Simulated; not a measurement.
Reactions of C3H7ClMg (`C[CH](C)[Mg][Cl]`).

Gas-phase electronic energies from the program, PBE0-D4/def2-TZVP geometries. CBS: MP2 limit from def2 TZ/QZ plus the TZ coupled-cluster correction, frozen cores. This one scheme is used for every species. Functionals use def2-TZVPP. Elements past krypton have def2 core potentials. For In, Mg, Sn outer-core shells are correlated without core-valence functions, which leaves a few kJ/mol of doubt a bond. Each species was taken in one conformer, which may not be the lowest.

| reaction | ωB97X-V (eV) | PBE0-D4 (eV) | CCSD(T)/CBS(def2) (eV) |
| --- | --- | --- | --- |
| `C[CH](C)[Mg][Cl]` + H–F → `C[CH](C)[Mg][F]` + HCl | 0.21 | 0.28 | 0.26 |
| `C[CH](C)[Mg][Cl]` + H₂ → `C[CH](C)[MgH]` + HCl | 1.94 | 1.93 | 2.02 |
| `C[CH](C)[Mg][Cl]` + `CC(N)=S` → `CNC(C)=S` + `C[CH2][Mg][Cl]` | 0.13 | 0.14 | 0.16 |
| `C[CH](C)[Mg][Cl]` + `[SH][InH2]` → `C[S][InH2]` + `C[CH2][Mg][Cl]` | 0.11 | 0.10 | 0.10 |
| `C[CH](C)[Mg][Cl]` + CH₃SH → `C[S][Mg][Cl]` + propane | -1.60 | -1.59 | -1.57 |
| `C[CH](C)[Mg][Cl]` + `[OH][Sn][SH]` → `CC(C)[O][Sn][SH]` + `[MgH][Cl]` | 0.12 | 0.20 | 0.25 |
| `C[CH](C)[Mg][Cl]` + H₂O → `C[CH](C)[Mg][OH]` + HCl | 0.89 | 0.95 | 0.88 |
| `C[CH](C)[Mg][Cl]` + `[SiH3]N[SiH3]` → `[SiH3][N]([SiH3])[Mg][Cl]` + propane | -1.38 | -1.34 | -1.42 |
| `C[CH](C)[Mg][Cl]` + H–F → `[F][Mg][Cl]` + propane | -2.31 | -2.17 | -2.19 |
| `C[CH](C)[Mg][Cl]` + propane → `C[CH](C)[Mg][CH](C)C` + HCl | 2.73 | 2.66 | 2.63 |

Largest T1 diagnostic: 0.017, for `[OH][Sn][SH]`.

Wall times of runs on species here (2 to 21 atoms): PBE0-D4/def2-TZVPP single point (23 runs), 0.05 to 13 s each on 2 to 4 threads, plus one NVIDIA H100 GPU for 2 of the runs; PBE0-D4/def2-TZVP vibrational analysis (20 runs), 0.15 s to 5.2 min each on 2 to 4 threads. They ran on various AMD EPYC, Arm Neoverse and Intel Xeon processors (where recorded). Some hosts and some GPUs were shared with other jobs. The program was a development build.
